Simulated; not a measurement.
All-electron atom: Sg3+ in [Rn] 5f14 6d3. All-electron calculation, Dirac Kohn-Sham, BLYP, spin-unpolarised, spherical densities, point nucleus; open shells are shared between the two j in proportion to 2j + 1. Program: a radial shooting solver on a logarithmic mesh with Libxc functionals.

Normalised radial functions P(r) = r R(r) (large component), r in bohr:

```
   r/bohr * 6s1/2, o 6p1/2, + 6p3/2 (the largest magnitude, 1.15, reaches the edge; | marks zero, & curves that meet)
0.0008696                             +o *
 0.001179                             +o *
 0.001597                             +o *
 0.002165                             +o  *
 0.002934                             + o *
 0.003976                             |+o *
 0.005345                             |+ o*
 0.007245                             |+ &
 0.009818                             |*+ o
  0.01331                            *|  + o
  0.01803                         *   |   +o
  0.02444                       *     |    &
  0.03312                        *    | o +
  0.04489                           & | +
  0.06084                       o   + |   *
  0.08245                      o+     |       *
   0.1117                        +  o |   *
   0.1514                       *     |+    o
   0.2053                  *          |       + o
   0.2782                             &     +
    0.377                o      +     |             *
   0.5109                 + o         |         *
   0.6869                 *         + |       o
    0.931  *                          |               +       o
    1.262      *                      |                      +o
     1.71                   *         |            o    +
    2.318                          *  |   o    +
    3.141                             *o+
    4.257                             &
    5.769                             &
```

6s1/2: eigenvalue -118.20 eV, 5 radial nodes at r = 0.0115, 0.0496, 0.129, 0.280, 0.590 bohr, <r> = 1.08 bohr, 90 % of the charge inside 1.53 bohr. 6p1/2: eigenvalue -87.766 eV, 4 radial nodes at r = 0.0401, 0.121, 0.279, 0.609 bohr, <r> = 1.18 bohr, 90 % of the charge inside 1.69 bohr. 6p3/2: eigenvalue -62.293 eV, 4 radial nodes at r = 0.0521, 0.145, 0.325, 0.710 bohr, <r> = 1.43 bohr, 90 % of the charge inside 2.05 bohr.

Cost: the calculation behind this needed 0.19 s on one thread (processor not recorded).
